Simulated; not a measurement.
# Molecular dynamics of CH$_{3}$F$_{3}$OSi

The input (input.yaml):

```yaml
crystal:
  periodic: [false, false, false]
  atoms:
    - { symbol: Si, position_ang: [0.00347, -0.004952, -0.104156] }
    - { symbol: F, position_ang: [-0.35514, -0.30004, 1.441207] }
    - { symbol: F, position_ang: [1.586603, 0.235811, -0.222765] }
    - { symbol: O, position_ang: [-0.758038, 1.319404, -0.681184] }
    - { symbol: C, position_ang: [-2.164068, 1.431664, -0.881436] }
    - { symbol: H, position_ang: [-2.711097, 1.44106, 0.086805] }
    - { symbol: H, position_ang: [-2.35966, 2.388449, -1.40439] }
    - { symbol: H, position_ang: [-2.556397, 0.600175, -1.506724] }
    - { symbol: F, position_ang: [-0.395972, -1.330671, -0.934557] }
basis:
  gaussian: { orbitals: def2-SVP }
hamiltonian:
  xc: pbe
  dispersion: d4
md:
  timestep: 2.0
  n_steps: 40
  ensemble: nve
  temperature: 500.0
  initial_velocities: maxwell_boltzmann
  seed: 963260
```

Command:

```bash
$ dft run input.yaml --threads 2 --pin off --max-ram 3072MiB --backend cpu --events-out ev --progress --plain --runs-dir out
```

It starts from a relaxed structure.

Output, in part (step lines, the closing report, with atoms numbered from 0):

```
md step     0: t =     0.00 fs  T =   500.0 K  F+E_penalty+E_count = -19140.51382997 eV  E_kin = 0.452410 eV  conserved = -19140.06141998 eV  (26 SCF iters)
[... lines left out ...]
Total energy: -19140.29467516 eV, -703.3928555543 hartree
Atom 0 at     0.011555     0.047962    -0.067628 Å, force    -0.392061    -0.882686    -1.613294 eV/Å
Atom 1 at    -0.189334    -0.344162     1.424997 Å, force    -0.527450    -0.472667     2.402531 eV/Å
Atom 2 at     1.587341     0.173995    -0.194333 Å, force     0.797096     0.338102    -0.520815 eV/Å
Atom 3 at    -0.823279     1.340850    -0.530682 Å, force     0.063405     0.783714    -0.009456 eV/Å
Atom 4 at    -2.118367     1.296780    -1.102802 Å, force    -0.564779    -1.755863     0.394992 eV/Å
Atom 5 at    -2.913894     1.435007    -0.319485 Å, force     0.339677     0.063039    -0.317314 eV/Å
Atom 6 at    -2.168170     2.066873    -1.842665 Å, force    -0.264901     1.092555    -0.850041 eV/Å
Atom 7 at    -2.319920     0.301632    -1.633853 Å, force     0.201479     0.814829     0.520853 eV/Å
Atom 8 at    -0.560366    -1.202517    -0.936013 Å, force     0.347535     0.018976    -0.007457 eV/Å
Dipole moment:    -0.364754     0.203818    -0.183781 e Å
```

The steps, from the saved trajectory:

| time (fs) | T (K) | potential energy less start (eV) | conserved less start (meV/atom) |
| --- | --- | --- | --- |
| 0 | 500 | 0.000 | 0.00 |
| 2 | 421 | 0.096 | 2.77 |
| 4 | 390 | 0.111 | 1.32 |
| 6 | 338 | 0.159 | 1.37 |
| 8 | 266 | 0.240 | 3.23 |
| 10 | 314 | 0.174 | 0.61 |
| 12 | 274 | 0.225 | 2.32 |
| 14 | 273 | 0.222 | 1.82 |
| 16 | 278 | 0.209 | 0.98 |
| 18 | 232 | 0.272 | 3.22 |
| 20 | 298 | 0.190 | 0.85 |
| 22 | 285 | 0.209 | 1.64 |
| 24 | 266 | 0.233 | 2.39 |
| 26 | 277 | 0.206 | 0.47 |
| 28 | 194 | 0.306 | 3.27 |
| 30 | 224 | 0.263 | 1.47 |
| 32 | 240 | 0.247 | 1.32 |
| 34 | 230 | 0.270 | 2.86 |
| 36 | 268 | 0.211 | 0.15 |
| 38 | 192 | 0.306 | 2.97 |
| 40 | 191 | 0.296 | 1.78 |
| 42 | 212 | 0.273 | 1.33 |
| 44 | 215 | 0.285 | 3.08 |
| 46 | 300 | 0.184 | 0.26 |
| 48 | 273 | 0.227 | 2.40 |
| 50 | 252 | 0.239 | 1.66 |
| 52 | 231 | 0.255 | 1.30 |
| 54 | 174 | 0.321 | 2.91 |
| 56 | 201 | 0.278 | 0.78 |
| 58 | 168 | 0.321 | 2.31 |
| 60 | 153 | 0.330 | 1.75 |
| 62 | 162 | 0.319 | 1.42 |
| 64 | 150 | 0.342 | 2.81 |
| 66 | 235 | 0.249 | 1.04 |
| 68 | 276 | 0.220 | 1.90 |
| 70 | 307 | 0.187 | 1.39 |
| 72 | 318 | 0.174 | 1.08 |
| 74 | 260 | 0.239 | 2.42 |
| 76 | 268 | 0.222 | 1.37 |
| 78 | 257 | 0.237 | 1.89 |
| 80 | 275 | 0.219 | 1.69 |

All steps were run. The conserved energy stayed within 3.3 meV per atom of its start (net change 1.7 meV per atom), so there is no drift, though single steps change it by up to 25 meV in the whole system, a sign of fast motions only just resolved. Over the second half the temperature averaged 0.46 of the 500 K drawn at the start: a run that starts near a minimum puts about half its kinetic energy into the potential. A step of 2 fs is long for free X–H stretches (periods near 10 fs) and can bias their spread and the temperature. A run of 0.08 ps of so small a system gives no equilibrium averages.

The same pairs are bonded in the first frame and the last. Pairs count as bonded within 1.25 times the sum of covalent radii (0.12 Å more for H–H).

Last frame:

```xyz
9
Properties=species:S:1:pos:R:3
Si 0.012 0.048 -0.068
F -0.189 -0.344 1.425
F 1.587 0.174 -0.194
O -0.823 1.341 -0.531
C -2.118 1.297 -1.103
H -2.914 1.435 -0.320
H -2.168 2.067 -1.843
H -2.320 0.302 -1.634
F -0.560 -1.202 -0.936
```

The run took 58 s on 2 threads of Arm Neoverse V2 (shared host), peak memory 0.13 GiB.
